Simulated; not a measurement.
Reaction (substitution at a C–B bond): `BC1=CC1` + NH₃ → `NC1=CC1` + BH₃

Computed with an electronic-structure code on PBE0-D4/def2-TZVP structures; ΔE is electronic, products minus reactants. CBS: MP2 limit from def2 TZ/QZ plus the TZ coupled-cluster correction, frozen cores. This one scheme is used for every species. Functionals use def2-TZVPP. B3LYP here is the variant with VWN-RPA as its local correlation; programs differ in this. One conformer a species, not always the lowest.

```tsv
level	ΔE (kJ/mol)	difference from CCSD(T)/CBS
r2SCANh-D4	101.8	-4.1
BHLYP-D4	78.3	-27.6
ωB97X-V	87.3	-18.6
BLYP	89.1	-16.8
PBE0	95.4	-10.5
B3LYP	85.1	-20.8
r2SCAN0	97.9	-8.0
LC-ωPBE	87.3	-18.6
HF/def2-SVP	36.8	-69.1
MP2/def2-SVP	84.1	-21.8
HF/def2-TZVPP	54.6	-51.3
SCS-MP2/def2-TZVPP	97.5	-8.4
CCSD(T)/def2-TZVPP	103.0	-2.9
MP2/def2-QZVPP	110.5	4.6
HF/CBS(def2)	55.5	-50.4
MP2/CBS(def2)	111.4	5.5
CCSD(T)/CBS	105.9	0
```

Question: What do rigid-rotor, harmonic-oscillator terms from PBE0-D4/def2-TZVP frequencies (298.15 K, 1 bar) make of the CCSD(T)/CBS value? (An estimate is asked.)

Answer: the program gave: ΔZPE = -7.1 kJ/mol, ΔH = +99.3 kJ/mol, ΔS = 0 J/(mol·K), ΔG = +99.2 kJ/mol.

Largest T1 diagnostic among the species: 0.011.

From BLYP to BHLYP (50 % exact exchange), in def2-TZVPP and without D4, ΔE moves by −12.1 kJ/mol. At CCSD(T), def2-SVP lies −25.7 kJ/mol from the extrapolated value and def2-TZVPP −2.9 kJ/mol.

CCSD(T)/CBS has its own doubt, a few kJ/mol and more with outer-core shells, so smaller differences from it don't rank the levels.

Wall-clock times of runs on species here (4 to 9 atoms): PBE0-D4/def2-TZVPP single point (4 runs), 0.45 to 2.3 s each; LC-wPBE/def2-TZVPP single point (3 runs), 0.75 to 2.1 s each; CCSD(T)/def2-QZVPP single point (2 runs), 4.6 to 10 s each; PBE0-D4/def2-TZVP vibrational analysis (4 runs), 3.5 to 88 s each. They ran on 2 threads of various AMD EPYC, Arm Neoverse and Intel Xeon processors (where recorded). Some hosts were shared, so the times are rough. The program was a development build.
